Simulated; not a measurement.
Task: Spin polarisation of the 4f4 shell in Nd+. Start: [Xe] 4f(up 2, down 2) 6s(up 0.5, down 0.5); electrons of 4f are moved from spin down to spin up, other shells keep equal spins. All-electron calculation, scalar-relativistic Kohn-Sham, PBE, spin-polarised, spherical densities, finite nucleus; Fermi nuclear charge, rms radius of each element as measured or else 0.836 A^(1/3) + 0.57 fm. Program: a radial shooting solver on a logarithmic mesh with Libxc functionals. Estimate the energy gained and the exchange splitting at a moment of 4 Bohr magnetons.

Result: At moment 4 the spin-polarisation energy is -2.530 eV and the 4f exchange splitting 2.512 eV, that is 0.628 eV per Bohr magneton; E = -I m^2/4 would give I = 0.633 eV.

Two timed runs behind this took 0.26 s of wall time each, on one thread (processor not recorded).
